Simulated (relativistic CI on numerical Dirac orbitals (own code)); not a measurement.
# Electric-dipole transitions in Ra28+

Method of calculation: Dirac-Coulomb-Breit CI, separate exchange-only KLI orbitals for each configuration, a model potential for QED, unscaled Slater integrals (own radial code, finite nucleus).

Configurations in the expansion (outside the closed core [Kr]): 4d¹⁰4f¹⁴, 4d¹⁰4f¹³5s, 4d¹⁰4f¹²5s², 4d¹⁰4f¹³5p, 4d¹⁰4f¹²5s5p, 4d¹⁰4f¹²5p², 4d¹⁰4f¹²5s5d, 4d¹⁰4f¹³5d, 4d¹⁰4f¹²5p5d, 4d⁹4f¹³5s², 4d⁹4f¹⁴5s, 4d¹⁰4f¹³5f, 4d⁹4f¹³5s5p, 4d¹⁰4f¹³6s, 4d¹⁰4f¹²5d², 4d¹⁰4f¹³6p. Levels of other configurations are missing.

| λ vac (Å) | Lower | Upper | A (s⁻¹) | log gf | S velocity/length |
| --- | --- | --- | --- | --- | --- |
| 81.135 | 4d¹⁰4f¹³5p ³G3 [8] | 4d¹⁰4f¹³5d ³G°3 [88] | 2.98e+11 | 0.31 | 0.99 |
| 81.201 | 4d¹⁰4f¹³5p ³D3 [6] | 4d¹⁰4f¹³5d ³G°4 [82] | 2.34e+11 | 0.32 | 0.99 |
| 81.575 | 4d¹⁰4f¹³5p ³D3 [6] | 4d¹⁰4f¹³5d ³F°3 [81] | 4.38e+11 | 0.49 | 0.99 |
| 81.576 | 4d¹⁰4f¹³5p ³G4 [7] | 4d¹⁰4f¹³5d ³G°4 [82] | 3.34e+11 | 0.48 | 0.99 |
| 82.561 | 4d¹⁰4f¹³5p ³F2 [9] | 4d¹⁰4f¹³5d ³F°2 [85] | 4.13e+11 | 0.32 | 0.99 |
| 82.582 | 4d¹⁰4f¹³5p ³G3 [8] | 4d¹⁰4f¹³5d ³H°4 [84] | 5.64e+11 | 0.72 | 0.99 |
| 82.700 | 4d¹⁰4f¹³5p ³G4 [7] | 4d¹⁰4f¹³5d ³H°5 [80] | 5.72e+11 | 0.81 | 0.99 |
| 83.141 | 4d¹⁰4f¹³5p ³D3 [6] | 4d¹⁰4f¹³5d ³P°2 [79] | 5.67e+11 | 0.47 | 0.98 |
| 100.21 | 4d¹⁰4f¹²5s² ¹I6 [26] | 4d¹⁰4f¹²5s5p ¹I°6 [191] | 4.32e+11 | 0.93 | 0.98 |
| 101.21 | 4d¹⁰4f¹²5s² ³H6 [10] | 4d¹⁰4f¹²5s5p ³H°6 [132] | 3.88e+11 | 0.89 | 0.98 |
| 101.28 | 4d¹⁰4f¹²5s² ³H5 [18] | 4d¹⁰4f¹²5s5p ³H°5 [163] | 3.83e+11 | 0.81 | 0.98 |
| 101.57 | 4d¹⁰4f¹²5s² ¹D2 [29] | 4d¹⁰4f¹²5s5p ¹F°3 [197] | 3.79e+11 | 0.61 | 1.04 |
| 101.64 | 4d¹⁰4f¹²5s² ³H4 [27] | 4d¹⁰4f¹²5s5p ³H°4 [188] | 3.88e+11 | 0.73 | 0.97 |
| 101.70 | 4d¹⁰4f¹²5s² ³F3 [21] | 4d¹⁰4f¹²5s5p ³G°4 [169] | 2.82e+11 | 0.59 | 1.07 |
| 101.72 | 4d¹⁰4f¹²5s² ³F4 [13] | 4d¹⁰4f¹²5s5p ³G°5 [135] | 3.10e+11 | 0.72 | 1.08 |
| 102.01 | 4d¹⁰4f¹²5s² ³F4 [20] | 4d¹⁰4f¹²5s5p ¹G°4 [166] | 2.72e+11 | 0.58 | 0.97 |
| 102.03 | 4d¹⁰4f¹²5s² ¹D2 [16] | 4d¹⁰4f¹²5s5p ¹F°3 [151] | 2.41e+11 | 0.42 | 1.04 |
| 102.24 | 4d¹⁰4f¹²5s² ³F4 [20] | 4d¹⁰4f¹²5s5p ³G°5 [164] | 3.32e+11 | 0.76 | 1.09 |
| 102.29 | 4d¹⁰4f¹²5s² ³F4 [13] | 4d¹⁰4f¹²5s5p ³F°4 [134] | 3.14e+11 | 0.65 | 0.98 |
| 102.31 | 4d¹⁰4f¹²5s² ³H4 [27] | 4d¹⁰4f¹²5s5p ³I°5 [187] | 3.59e+11 | 0.79 | 1.10 |
| 102.43 | 4d¹⁰4f¹²5s² ³H5 [18] | 4d¹⁰4f¹²5s5p ³I°6 [157] | 1.81e+11 | 0.57 | 1.11 |
| 102.58 | 4d¹⁰4f¹²5s² ³F4 [13] | 4d¹⁰4f¹²5s5p ³D°3 [131] | 2.95e+11 | 0.51 | 0.90 |
| 102.67 | 4d¹⁰4f¹²5s² ³H6 [10] | 4d¹⁰4f¹²5s5p ³I°7 [124] | 3.66e+11 | 0.94 | 1.11 |
| 102.80 | 4d¹⁰4f¹²5s² ³F4 [20] | 4d¹⁰4f¹²5s5p ³G°3 [162] | 2.81e+11 | 0.49 | 0.89 |
| 102.92 | 4d¹⁰4f¹²5s² ¹I6 [26] | 4d¹⁰4f¹²5s5p ¹K°7 [182] | 3.66e+11 | 0.94 | 1.13 |
| 103.44 | 4d¹⁰4f¹²5s² ³H5 [18] | 4d¹⁰4f¹²5s5p ³G°4 [150] | 2.86e+11 | 0.62 | 0.87 |
| 103.47 | 4d¹⁰4f¹²5s² ³H6 [10] | 4d¹⁰4f¹²5s5p ³G°5 [119] | 1.84e+11 | 0.51 | 0.87 |
| 103.58 | 4d¹⁰4f¹²5s² ¹I6 [26] | 4d¹⁰4f¹²5s5p ¹H°5 [178] | 3.07e+11 | 0.74 | 0.85 |
| 104.96 | 4d¹⁰4f¹³5s ³F°4 [2] | 4d¹⁰4f¹³5p ³F4 [15] | 1.54e+11 | 0.36 | 0.98 |
| 105.16 | 4d¹⁰4f¹³5s ³F°2 [4] | 4d¹⁰4f¹³5p ³F3 [23] | 1.09e+11 | 0.10 | 0.98 |
| 105.68 | 4d¹⁰4f¹³5s ³F°3 [3] | 4d¹⁰4f¹³5p ³F4 [15] | 9.96e+10 | 0.18 | 0.98 |
| 105.77 | 4d¹⁰4f¹³5s ¹F°3 [5] | 4d¹⁰4f¹³5p ³F3 [23] | 1.45e+11 | 0.23 | 0.98 |
| 106.07 | 4d¹⁰4f¹³5s ³F°2 [4] | 4d¹⁰4f¹³5p ³F2 [22] | 1.94e+11 | 0.21 | 0.96 |
| 106.92 | 4d¹⁰4f¹³5s ³F°3 [3] | 4d¹⁰4f¹³5p ¹F3 [14] | 1.90e+11 | 0.36 | 0.97 |
| 107.60 | 4d¹⁰4f¹³5s ³F°4 [2] | 4d¹⁰4f¹³5p ³G5 [11] | 2.46e+11 | 0.67 | 0.98 |
| 107.65 | 4d¹⁰4f¹³5s ¹F°3 [5] | 4d¹⁰4f¹³5p ³G4 [19] | 2.42e+11 | 0.58 | 0.98 |
| 108.18 | 4d¹⁰4f¹³5s ³F°3 [3] | 4d¹⁰4f¹³5p ¹D2 [12] | 2.26e+11 | 0.30 | 0.89 |
| 109.07 | 4d¹⁰4f¹³5s ³F°2 [4] | 4d¹⁰4f¹³5p ³D1 [17] | 2.26e+11 | 0.08 | 0.88 |
| 116.58 | 4d¹⁰4f¹³5p ¹F3 [14] | 4d¹⁰4f¹³5d ³F°4 [89] | 1.30e+11 | 0.38 | 0.98 |
| 117.47 | 4d¹⁰4f¹³5p ³F3 [23] | 4d¹⁰4f¹³5d ³G°4 [110] | 1.92e+11 | 0.55 | 0.98 |
| 117.51 | 4d¹⁰4f¹³5p ³G5 [11] | 4d¹⁰4f¹³5d ³H°6 [86] | 2.71e+11 | 0.86 | 0.99 |
| 117.58 | 4d¹⁰4f¹³5p ³G4 [19] | 4d¹⁰4f¹³5d ³H°5 [105] | 2.68e+11 | 0.79 | 0.99 |
| 117.78 | 4d¹⁰4f¹³5p ³F4 [15] | 4d¹⁰4f¹³5d ³G°5 [92] | 1.86e+11 | 0.63 | 0.98 |
| 205.17 | 4d¹⁰4f¹³5s ³F°4 [2] | 4d¹⁰4f¹³5p ³D3 [6] | 2.63e+10 | 0.07 | 0.77 |
| 205.54 | 4d¹⁰4f¹³5s ³F°3 [3] | 4d¹⁰4f¹³5p ³G4 [7] | 2.09e+10 | 0.08 | 0.95 |

Terms are leading LS components. Brackets give the number of a level in order of energy, since labels repeat. The list gives strong lines, with weight on those to low levels, among the lowest 200 of 1948 levels, so that lines to higher ones, which can be the strongest, are missing. Levels whose partners in the same complex of configurations lie outside the list can be far off, and so can their lines. Rates are taken at the computed energies, electric ones in the length gauge. A velocity-to-length ratio far from 1 marks an uncertain rate.

At this charge energies of transitions that change n are usually good to better than 1 %, and those within a shell (Δn = 0) to a few per cent.

LS names give the leading component of a level, which can be under half, so a name can repeat, a term be missing and a line seem to break the LS rules.

The calculation behind this took 1.6 s of wall time on one thread (processor not recorded).
